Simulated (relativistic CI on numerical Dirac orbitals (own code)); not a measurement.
Calculated at this level of theory: Dirac-Coulomb-Breit CI, KLI orbitals optimised for each configuration, model QED, unscaled Slater integrals (own radial code, finite nucleus).

The strongest absorption lines from the ground level of an ion, among the configurations computed and to levels below about 221 eV (vacuum wavelength in Å, gf): 56.006 (4.2), 56.186 (11), 56.198 (9.2), 56.250 (0.84), 69.218 (1), 71.708 (0.96), 72.260 (0.42), 72.624 (0.34).

(1) Which ion is it?
A. Md28+
B. Rf31+
C. Rf33+
D. Cf25+

Results:

(1) B. Rf31+ has 73 electrons and the ground level 5s2.5p6.5d5 2D_5/2; the strongest line goes to 5s2.5p6.5d4.5f 4D°_7/2. The pattern of lines fixes the number of electrons, and along that sequence the line energies rise steadily with the charge (about as its square where n changes within one kind of shell, about linearly where n is kept but much faster in heavy ions where fine structure, which grows about as Z⁴, sets the gap, and irregularly where shells cross), which fixes Z. Configurations outside the model, such as inner-shell arrays, can give stronger lines. At this charge energies of transitions that change n are usually good to better than 1 %, and those within a shell (Δn = 0) to a few per cent. Terms inside the open d or f shell come out 10 to 20 % too wide with unscaled integrals.

LS names give the leading component of a level, which can be under half, so a name can repeat, a term be missing and a line seem to break the LS rules.

The calculation behind this took 1.5 s of wall time on one thread of Intel Xeon Platinum 8375C (Ice Lake). The host was shared with other jobs.
